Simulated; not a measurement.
U86+, 6 electrons, occupied as [He] 2s2 2p2.

Calculated with a radial shooting solver on a logarithmic mesh with Libxc functionals: scalar-relativistic Kohn-Sham, exchange-only LDA, spin-polarised, spherical densities, point nucleus; open shells are filled with parallel spins first (spin-orbit coupling, left out, can overturn this in heavy ions).

Energy parts (eV):
part                  energy
total             -384519.82
kinetic            497244.37
electron-nucleus  -891476.95
Hartree             12694.25
exchange            -2981.48

Orbitals (lengths in bohr, moments of r in powers of bohr; <r^-3> diverges for s and p1/2; r(max) is where P^2 peaks):
orbital  occ.  eigenvalue (eV)      <r^2>    r(max)  <r^-3>       <r^4>
1s up       1        -127056.5  0.0002601  0.008110       -   1.930e-07
1s down     1        -126999.5  0.0002599  0.008108       -   1.926e-07
2s up       1        -31492.97   0.003684   0.04744       -  0.00002343
2s down     1        -31397.47   0.003692   0.04747       -  0.00002354
2p up       2        -27936.49   0.003217   0.04018   51440  0.00002021
2p down     0        -27829.19   0.003228   0.04022   51320  0.00002037

The highest occupied level is 2p up at -27936 eV. The density falls to 0.001 e/bohr^3 at r = 0.24 bohr. Summed over all electrons, <r^2> = 0.01433 bohr^2, which gives a Langevin (diamagnetic) susceptibility term of -0.0113 x 10^-6 cm^3/mol. Spin moment in Bohr magnetons: 2.

The calculation behind this needed 0.09 s on one thread (processor not recorded).
